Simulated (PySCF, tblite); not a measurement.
Isomers of C6H9OP. Level: GFN2-xTB in tblite, geometry and Hessian alike; calculated harmonic values, unscaled, isolated species. This tight-binding method is rough: wavenumbers can miss measured ones by several per cent, in bad cases by 10 to 20. Modes of hydrogen on phosphorus can be 10 to 20 % off. One conformer each.

Electronic energies: PBE0/pcSseg-1 single points on the GFN2-xTB geometries (PySCF, gas phase).

```json
{"SMILES": "C=CP1C(C)=C1OC", "electronic energy, lowest = 0 (kcal/mol)": "61.4"}
{"SMILES": "C#CC[P@@](C)(=O)C=C", "electronic energy, lowest = 0 (kcal/mol)": "37.2"}
{"SMILES": "C=CP(=O)(C=C)C=C", "electronic energy, lowest = 0 (kcal/mol)": "31.1"}
{"SMILES": "C=CC1=CC[P@H](=O)C1", "electronic energy, lowest = 0 (kcal/mol)": "5.2"}
{"SMILES": "C=CC1=C[P@@H](=O)CC1", "electronic energy, lowest = 0 (kcal/mol)": "6.4"}
{"SMILES": "CP1(=O)C=CCC=C1", "electronic energy, lowest = 0 (kcal/mol)": "1.1"}
{"SMILES": "C#C[P@@H](=O)C1CCC1", "electronic energy, lowest = 0 (kcal/mol)": "52.2"}
{"SMILES": "CCc1oc(C)cp1", "electronic energy, lowest = 0 (kcal/mol)": "0.0"}
{"SMILES": "C#CP1CCOCC1", "electronic energy, lowest = 0 (kcal/mol)": "45.8"}
```

**Question.** How do GFN2-xTB zero-point energies change the relative energies?

**Answer.** 
```csv
SMILES,ZPE (kcal/mol),of it from modes above 1550 cm⁻¹,electronic (kcal/mol),"with ZPE, lowest = 0 (kcal/mol)",lowest mode (cm⁻¹),rings
CCc1oc(C)cp1,85.2,41.3,0.0,0.8,30,1
CP1(=O)C=CCC=C1,83.3,43.5,1.1,0.0,64,1
C=CC1=CC[P@H](=O)C1,82.6,42.5,5.2,3.4,69,1
C=CC1=C[P@@H](=O)CC1,83.1,42.6,6.4,5.2,74,1
C=CP(=O)(C=C)C=C,81.1,46.8,31.1,27.7,60,0
C#CC[P@@](C)(=O)C=C,80.4,45.1,37.2,33.2,53,0
C#CP1CCOCC1,83.8,41.5,45.8,45.1,88,1
C#C[P@@H](=O)C1CCC1,83.0,41.2,52.2,50.8,53,1
C=CP1C(C)=C1OC,81.7,43.8,61.4,58.7,50,1
```

The zero-point energies span 4.8 kcal/mol, from `C#CC[P@@](C)(=O)C=C` to `CCc1oc(C)cp1`. With it `CP1(=O)C=CCC=C1` becomes the lowest.

**Question.** And how do the electronic energies of GFN2-xTB itself compare?

**Answer.** `CCc1oc(C)cp1` 8.5; `CP1(=O)C=CCC=C1` 1.9; `C=CC1=CC[P@H](=O)C1` 0.0; `C=CC1=C[P@@H](=O)CC1` 1.4; `C=CP(=O)(C=C)C=C` 41.1; `C#CC[P@@](C)(=O)C=C` 38.0; `C#CP1CCOCC1` 54.2; `C#C[P@@H](=O)C1CCC1` 29.1; `C=CP1C(C)=C1OC` 74.7 kcal/mol, lowest = 0. Against the energies above, taken from the same isomer `CCc1oc(C)cp1`, the largest difference is 31.6 kcal/mol.

**Question.** What do entropy and thermal enthalpy add at 298.15 K and 1 bar (rigid rotor, harmonic oscillator, one conformer each)?

**Answer.** 
```json
{"SMILES": "CCc1oc(C)cp1", "point group": "C1", "symmetry number": "1", "S (cal/(mol K))": "95.5", "H − H(0) (kcal/mol)": "6.26", "ZPE + H − H(0) − TS (kcal/mol)": "63.0"}
{"SMILES": "CP1(=O)C=CCC=C1", "point group": "Cs", "symmetry number": "1", "S (cal/(mol K))": "90.3", "H − H(0) (kcal/mol)": "6.04", "ZPE + H − H(0) − TS (kcal/mol)": "62.4"}
{"SMILES": "C=CC1=CC[P@H](=O)C1", "point group": "C1", "symmetry number": "1", "S (cal/(mol K))": "89.7", "H − H(0) (kcal/mol)": "5.86", "ZPE + H − H(0) − TS (kcal/mol)": "61.7"}
{"SMILES": "C=CC1=C[P@@H](=O)CC1", "point group": "C1", "symmetry number": "1", "S (cal/(mol K))": "89.6", "H − H(0) (kcal/mol)": "5.85", "ZPE + H − H(0) − TS (kcal/mol)": "62.3"}
{"SMILES": "C=CP(=O)(C=C)C=C", "point group": "C3v", "symmetry number": "3", "S (cal/(mol K))": "96.9", "H − H(0) (kcal/mol)": "7.06", "ZPE + H − H(0) − TS (kcal/mol)": "59.3"}
{"SMILES": "C#CC[P@@](C)(=O)C=C", "point group": "C1", "symmetry number": "1", "S (cal/(mol K))": "100.2", "H − H(0) (kcal/mol)": "7.29", "ZPE + H − H(0) − TS (kcal/mol)": "57.8"}
{"SMILES": "C#CP1CCOCC1", "point group": "Cs", "symmetry number": "1", "S (cal/(mol K))": "90.0", "H − H(0) (kcal/mol)": "5.99", "ZPE + H − H(0) − TS (kcal/mol)": "62.9"}
{"SMILES": "C#C[P@@H](=O)C1CCC1", "point group": "C1", "symmetry number": "1", "S (cal/(mol K))": "94.5", "H − H(0) (kcal/mol)": "6.31", "ZPE + H − H(0) − TS (kcal/mol)": "61.2"}
{"SMILES": "C=CP1C(C)=C1OC", "point group": "C1", "symmetry number": "1", "S (cal/(mol K))": "103.6", "H − H(0) (kcal/mol)": "7.42", "ZPE + H − H(0) − TS (kcal/mol)": "58.3"}
```

Wall time of the runs with 17 atoms in the input, where recorded: PBE0/pcSseg-1 NMR shielding in PySCF (9 runs), 22 s to 2.2 min each. They ran on one thread of various Arm Neoverse and Intel Xeon processors (where recorded). Some hosts were shared, so the times are rough.
